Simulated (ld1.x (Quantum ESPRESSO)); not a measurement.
# Lu (Z = 71): TM semilocal pseudisation with PBE, scalar-relativistic reference atom.

ld1.x (Quantum ESPRESSO) 7.5 input, shortened:

```
&input
   title='Lu', zed=71., rel=1, dft='PBE', iswitch=3,
   config='[Xe] 4f14 5d2 6s1 6p0'
 /
 &inputp
   pseudotype=1, tm=.true., lloc=1,
   nlcc=.true., new_core_ps=.true.
 /
4
5S  1  0   2.00   0.00  1.90  1.90  0.0
5D  3  2   2.00   0.00  1.95  1.95  0.0
4F  4  3  14.00   0.00  0.60  0.60  0.0
5P  2  1   6.00   0.00  1.50  1.50  0.0
 &test
   configts(1)='4f14 5s2 5p6 5d2 6s1 6p0'
 /
```

Occupied shells without a wave of their own: 6s. They enter only through the test configuration that unscreens the potential, and ld1.x also counts them in the model core charge.

Calculated quality:

```json
{"Largest excitation error": "+2523 meV (all-electron minus pseudo) for 4f13 5s2 5p6 5d1 6s2 6p0, out of 7 test configurations"}
```

A Bessel basis up to 400 Ry misses an occupied level by 0.63 Ry, so cutoffs and ghosts were not judged. The potential misses its own reference levels by up to 1.1 eV, so it is not fit for use. ld1.x takes every shell without a wave as core, so the model core holds the 6s electrons as well and exchange and correlation see them twice. This cancels in the reference configuration, but the file is broken for other ones, and its errors say nothing about a proper core correction.

Generation and tests took about 2.1 s on one core of a shared server CPU.
